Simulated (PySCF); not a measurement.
C$_{2}$H$_{6}$BF$_{3}$O, charge +1, doublet, at the geometry of the source list (a state made from the parent by changing its charge; the spin is typed, not shown lowest); DF-B3LYP/def2-SV(P) run with PySCF.

Input for PySCF:
```python
from pyscf import gto, scf, dft

mol = gto.M(
    atom='''
B    -0.84490000   -0.56930000    1.19510000
F    -0.12640000    0.22900000    2.01150000
F    -0.59430000   -1.87640000    1.32960000
F    -2.13210000   -0.22540000    1.07980000
C     1.11390000   -0.68050000   -0.54940000
O    -0.21590000   -0.20410000   -0.36920000
C    -0.34680000    1.18180000   -0.66980000
H     1.80810000   -0.16810000    0.12210000
H     1.10740000   -1.74470000   -0.32300000
H     1.40880000   -0.52090000   -1.58830000
H    -0.10490000    1.34040000   -1.72240000
H     0.31000000    1.78400000   -0.03640000
H    -1.38290000    1.45430000   -0.47960000
''',
    basis='def2-sv(p)',
    charge=1,
    spin=1,
    verbose=4,
)

mf = dft.UKS(mol)
mf.xc = 'b3lyp'
mf.conv_tol = 1e-4
mf = mf.density_fit(auxbasis='def2-universal-jkfit')
mf.kernel()
```

Output, abridged:

```
PySCF version 2.14.0

[INPUT] verbose = 4
[INPUT] num. atoms = 13
[INPUT] num. electrons = 57
[INPUT] charge = 1
[INPUT] spin (= nelec alpha-beta = 2S) = 1
[INPUT] symmetry False subgroup None
[INPUT] Mole.unit = angstrom
[INPUT] Symbol           X                Y                Z      unit          X                Y                Z       unit  Magmom
[INPUT]  1 B     -0.844900000000  -0.569300000000   1.195100000000 AA   -1.596629602645  -1.075821082715   2.258411691468 Bohr   0.0
[INPUT]  2 F     -0.126400000000   0.229000000000   2.011500000000 AA   -0.238861382145   0.432747282525   3.801184099563 Bohr   0.0
[INPUT]  3 F     -0.594300000000  -1.876400000000   1.329600000000 AA   -1.123064235829  -3.545882100134   2.512579855222 Bohr   0.0
[INPUT]  4 F     -2.132100000000  -0.225400000000   1.079800000000 AA   -4.029085070185  -0.425944268477   2.040526269305 Bohr   0.0
[INPUT]  5 C      1.113900000000  -0.680500000000  -0.549400000000 AA    2.104965930153  -1.285958627767  -1.038215532836 Bohr   0.0
[INPUT]  6 O     -0.215900000000  -0.204100000000  -0.369200000000 AA   -0.407991870294  -0.385693102024  -0.697686885189 Bohr   0.0
[INPUT]  7 C     -0.346800000000   1.181800000000  -0.669800000000 AA   -0.655357019999   2.233278334011  -1.265738558234 Bohr   0.0
[INPUT]  8 H      1.808100000000  -0.168100000000   0.122100000000 AA    3.416813805826  -0.317662961539   0.230735559809 Bohr   0.0
[INPUT]  9 H      1.107400000000  -1.744700000000  -0.323000000000 AA    2.092682710343  -3.297005169529  -0.610381538235 Bohr   0.0
[INPUT] 10 H      1.408800000000  -0.520900000000  -1.588300000000 AA    2.662246164287  -0.984358338286  -3.001452003647 Bohr   0.0
[INPUT] 11 H     -0.104900000000   1.340400000000  -1.722400000000 AA   -0.198232270467   2.532988897367  -3.254864276951 Bohr   0.0
[INPUT] 12 H      0.310000000000   1.784000000000  -0.036400000000 AA    0.585815098615   3.371271406224  -0.068786030934 Bohr   0.0
[INPUT] 13 H     -1.382900000000   1.454300000000  -0.479600000000 AA   -2.613302257661   2.748228702955  -0.906312649341 Bohr   0.0

nuclear repulsion = 351.375981681705
number of shells = 54
number of NR pGTOs = 192
number of NR cGTOs = 110
basis = def2-sv(p)
ecp = {}

******** <class 'pyscf.df.df_jk.DFUKS'> ********
method = DFUKS
initial guess = minao
damping factor = 0
level_shift factor = 0
DIIS = <class 'pyscf.scf.diis.CDIIS'>
diis_start_cycle = 1
diis_space = 8
diis_damp = 0
SCF conv_tol = 0.0001
SCF conv_tol_grad = None
SCF max_cycles = 50
direct_scf = False
number electrons alpha = 29  beta = 28
XC library pyscf.dft.libxc version 7.1.2
    S. Lehtola, C. Steigemann, M. J. T. Oliveira, and M. A. L. Marques,  SoftwareX 7, 1–5 (2018)
XC functionals = b3lyp
    P. J. Stephens, F. J. Devlin, C. F. Chabalowski, and M. J. Frisch,  J. Phys. Chem. 98, 11623 (1994)
radial grids:
    Treutler-Ahlrichs [JCP 102, 346 (1995); DOI:10.1063/1.469408] (M4) radial grids

becke partition: Becke, JCP 88, 2547 (1988); DOI:10.1063/1.454033
pruning grids: <function nwchem_prune>
grids dens level: 3
symmetrized grids: False
atomic radii adjust function: <function treutler_atomic_radii_adjust>
small_rho_cutoff = 0
Set gradient conv threshold to 0.01
tot grids = 158000
******** <class 'pyscf.df.df.DF'> ********
auxbasis = def2-universal-jkfit
init E= -479.823232045169

cycle= 1 E= -478.63327757398  delta_E= 1.19  |g|= 0.645  |ddm|= 2.48

cycle= 2 E= -478.053544212844  delta_E= 0.58  |g|= 1.41  |ddm|= 1.51
cycle= 3 E= -478.759204861213  delta_E= -0.706  |g|= 0.286  |ddm|= 1.26
cycle= 4 E= -478.787791611812  delta_E= -0.0286  |g|= 0.0865  |ddm|= 0.171
cycle= 5 E= -478.792120565269  delta_E= -0.00433  |g|= 0.0487  |ddm|= 0.173
cycle= 6 E= -478.793280798792  delta_E= -0.00116  |g|= 0.0196  |ddm|= 0.0643
cycle= 7 E= -478.793500256654  delta_E= -0.000219  |g|= 0.0217  |ddm|= 0.0561
cycle= 8 E= -478.793699683001  delta_E= -0.000199  |g|= 0.0171  |ddm|= 0.0347
cycle= 9 E= -478.79385616204  delta_E= -0.000156  |g|= 0.013  |ddm|= 0.0322
cycle= 10 E= -478.793977786473  delta_E= -0.000122  |g|= 0.00978  |ddm|= 0.0414
cycle= 11 E= -478.794032554743  delta_E= -5.48e-05  |g|= 0.00589  |ddm|= 0.0221
Extra cycle  E= -478.793961227199  delta_E= 7.13e-05  |g|= 0.0144  |ddm|= 0.018
converged SCF energy = -478.793961227199  <S^2> = 0.75355541  2S+1 = 2.0035523
```
